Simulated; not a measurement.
Excited configurations of Am IV: one electron is placed in a higher orbital outside [Rn] 5f5. The ground configuration is [Rn] 5f6. All-electron calculation, scalar-relativistic Kohn-Sham, PBE, spin-polarised, spherical densities, finite nucleus; open shells are filled with parallel spins first (spin-orbit coupling, left out, can overturn this in heavy ions); Fermi nuclear charge, rms radius 5.9048 fm. Program: a radial shooting solver on a logarithmic mesh with Libxc functionals. Excitation = E - E(ground); binding = E(ion) - E, where the ion is the core of charge +4; n* = 4/sqrt(2 binding) in atomic units, and the quantum defect is n - n*.

[
 {"outer orbital": "6d", "excitation (eV)": "8.640", "binding (eV)": "29.744", "quantum defect": "3.295", "<r> (bohr)": "2.333"},
 {"outer orbital": "6f", "excitation (eV)": "24.446", "binding (eV)": "13.938", "quantum defect": "2.048", "<r> (bohr)": "4.463"},
 {"outer orbital": "7s", "excitation (eV)": "9.587", "binding (eV)": "28.797", "quantum defect": "4.251", "<r> (bohr)": "3.021"},
 {"outer orbital": "7p", "excitation (eV)": "16.507", "binding (eV)": "21.877", "quantum defect": "3.846", "<r> (bohr)": "3.714"},
 {"outer orbital": "7f", "excitation (eV)": "29.170", "binding (eV)": "9.214", "quantum defect": "2.139", "<r> (bohr)": "7.690"}
]

The Delta-SCF ionisation energy is 38.384 eV (NIST Atomic Spectra Database: 36.8 eV, semi-empirical). Self-interaction in the functional shifts the binding energies and quantum defects, so they are the method's values and not measured ones. Open shells are spherical and high-spin; term and fine-structure splittings are not resolved. Spin-orbit splitting is averaged out at the scalar-relativistic level.

Cost: 7 timed runs behind this needed 0.31 to 0.5 s of wall time each (median 0.32 s), on one thread (processor not recorded).
